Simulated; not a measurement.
Two isomers of C2H7BSi: A = `B1C[SiH2]C1`, B = `B/C=C/[SiH3]`.

Calculated with an electronic-structure code (gas phase, PBE0-D4/def2-TZVP geometries, no zero-point term in ΔE). CCSD(T)/CBS is the MP2 limit (def2-TZVPP, def2-QZVPP) plus CCSD(T) − MP2 in def2-TZVPP, frozen cores. DFT in def2-TZVPP. B3LYP here is the variant with VWN-RPA as its local correlation; programs differ in this.

Q: Which is lower in electronic energy at CCSD(T)/CBS, and by how much? (Best estimate.)

A: the program gave: A, by 22.5 kcal/mol.

Q: Give E(B) − E(A) in kcal/mol with MP2/def2-TZVPP, BLYP-D4, ωB97M-V, LDA (SPW92), r2SCAN-D4, B3LYP-D4, B3LYP. (Estimate.)

A: the program gave: MP2/def2-TZVPP 24.9, BLYP-D4 16.8, ωB97M-V 24.8, LDA (SPW92) 34.1, r2SCAN-D4 26.5, B3LYP-D4 18.8, B3LYP 17.9. None reverses the order clearly.

Q: Does the order hold for the free energy at 298.15 K (harmonic terms from PBE0-D4)? (Best estimate.)

A: The calculation gave: Yes: G(B) − G(A) = +18.4 kcal/mol.

Largest T1 diagnostic: 0.012.

In def2-TZVPP, CCSD(T) changes the Hartree–Fock value by +11.0 kcal/mol (the triples alone add +0.8 kcal/mol) and MP2 changes it by +14.4 kcal/mol. From r2SCAN to r2SCAN0 (25 % exact exchange), in def2-TZVPP and without D4, E(B) − E(A) moves by +1.0 kcal/mol.

Wall-clock times of runs on species here (11 atoms): BLYP-D4/def2-TZVPP single point (2 runs), 3.6 to 4 s each; B3LYP-D4/def2-TZVPP single point (2 runs), 7.5 to 10 s each; PBE0-D4/def2-TZVP relaxation (2 runs), 32 to 42 s each; CCSD(T)/def2-TZVPP single point (2 runs), 7.1 to 9.8 min each. They ran on 2 threads of Arm Neoverse V1. The hosts were shared, and the program was a development build.
